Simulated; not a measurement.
Isolated molecules relaxed with PBE0-D4/def2-TZVP; ΔE leaves out vibrations. CBS: MP2 limit from def2 TZ/QZ plus the TZ coupled-cluster correction, frozen cores. This one scheme is used for every species. DFT in def2-TZVPP. Triplets are unrestricted, without spin–orbit coupling. One conformer a species, not always the lowest.

`CN[SiH]([SiH3])Cl` → `[CH2]` (triplet) + `N[SiH]([SiH3])Cl`  (formal loss of a carbene)

`CN[SiH]([SiH3])Cl`:

Cartesian coordinates in Å:
```
C -1.435 0.503 -1.137
N -1.106 -0.687 -0.380
Si -0.008 -0.739 0.920
Si 2.030 0.261 0.359
Cl -0.656 0.278 2.623
H -2.287 1.053 -0.721
H -0.580 1.183 -1.143
H -1.659 0.253 -2.177
H -1.832 -1.387 -0.397
H 0.105 -2.163 1.319
H 2.957 0.161 1.517
H 2.643 -0.415 -0.816
H 1.828 1.699 0.032
```

`[CH2]` (triplet):

```xyz
3

C     0.158   -0.006    0.226
H     0.735   -0.042   -0.685
H    -0.894    0.048    0.459
```

`N[SiH]([SiH3])Cl`:

```xyz
10

N     1.017    1.180   -0.876
Si    0.058    0.707    0.452
Si   -0.923   -1.366    0.005
Cl    1.106    0.478    2.238
H     1.664    0.532   -1.296
H     1.353    2.127   -0.950
H    -0.905    1.805    0.708
H    -1.616   -1.878    1.215
H     0.145   -2.328   -0.386
H    -1.899   -1.256   -1.112
```

```tsv
species	r2SCAN0-D4 energy (Eh)
`CN[SiH]([SiH3])Cl`	-1136.84041
`[CH2]` (triplet)	-39.14535
`N[SiH]([SiH3])Cl`	-1097.55385
```

Question: Work out ΔE.

Answer: ΔE = (-39.14535) + (-1097.55385) − (-1136.84041) = 0.14121 Eh = +88.6 kcal/mol. CCSD(T)/CBS gives +95.0 kcal/mol.

Largest T1 diagnostic among the species: 0.011.

At CCSD(T), def2-SVP lies −1.9 kcal/mol from the extrapolated value and def2-TZVPP −2.4 kcal/mol. Leaving LDA and LC-ωPBE aside and taking each functional with its dispersion term where it has one, the values, not all of them listed here, spread over 9.5 kcal/mol, from r2SCAN0-D4 to ωB97X-V. LDA lies +17.7 kcal/mol from PBE without D4.

Wall-clock times of runs on species here (3 to 13 atoms): LC-wPBE/def2-TZVPP single point (2 runs), 0.55 to 6.5 s each; PBE0-D4/def2-TZVPP single point (3 runs), 0.5 to 5.5 s each; wB97X-V/def2-TZVPP single point (3 runs), 0.96 to 14 s each; r2SCAN0-D4/def2-TZVPP single point (3 runs), 0.81 to 13 s each; CCSD(T)/def2-TZVPP single point (3 runs), 1 s to 2.7 min each; PBE0-D4/def2-TZVP vibrational analysis (3 runs), 1.9 s to 6.6 min each. They ran on 2 to 4 threads of AMD EPYC 7R13 or Intel Xeon Platinum 8581C (where recorded). Some hosts were shared with other jobs. The program was a development build.
